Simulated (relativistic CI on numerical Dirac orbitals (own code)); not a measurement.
**Ts8+: q coefficients and field-shift factors**

These numbers are calculated, not measured: Dirac-Coulomb-Breit CI, KLI orbitals optimised for each configuration, derivatives by finite differences, unscaled Slater integrals, QED left out (own radial code, finite nucleus).

Configurations in the expansion (outside the closed core [Rn] 5f14): 6d7 7s2, 6d9, 6d8 7s, 6d7 7s 7p, 6d8 7p, 6d6 7s2 7p, 6d8 7d. Double excitations out of closed p, d and f shells are left out; levels of such configurations are missing from the list, as are those of other unlisted configurations, and high levels can miss mixing partners.

With x = (α/α₀)² − 1 an excitation energy changes as ω = ω₀ + qx; K = 2q/ω₀ is the relative enhancement. Terms are leading LS components, so labels can repeat. The field-shift factor is F = δν/δ⟨r²⟩ for the transition from the lowest level.

Lowest level 6d9 2D_5/2.

```
        Level  ω₀ (cm⁻¹)  q (cm⁻¹)  F (GHz/fm²)
   6d9 2D_3/2    50688.3     24800          229
6d8 7s 4F_9/2    81260.8   -414600         3750
6d8 7s 2F_7/2    96110.4   -399400         3630
6d8 7s 4P_5/2    96474.7   -407500         3670
6d8 7s 2D_3/2   102522.5   -394400         3580
6d8 7s 4P_1/2   119674.2   -406800         3720
6d8 7s 4F_5/2   136093.8   -371800         3840
6d8 7s 4F_7/2   137571.5   -368400         3760
6d8 7s 4P_3/2   144990.0   -373500         3850
6d8 7s 2F_5/2   150433.3   -368800         3780
6d8 7s 2P_3/2   153839.8   -401200         4070
6d8 7s 2G_9/2   154764.5   -385900         3920
6d8 7s 2G_7/2   158833.2   -369200         3800
```

At this charge configurations can still be misplaced by up to about 7 % of their energy. Levels and lines within the n = 5 or 6 shells can be off by up to 10 % or somewhat more, and those that change n by about 2 %, since core polarisation is missing.

Q: Which transition from the lowest level has the largest |K|?

A: 6d8 7s 4F_9/2 at 81260.8 cm⁻¹, K = -10.2.
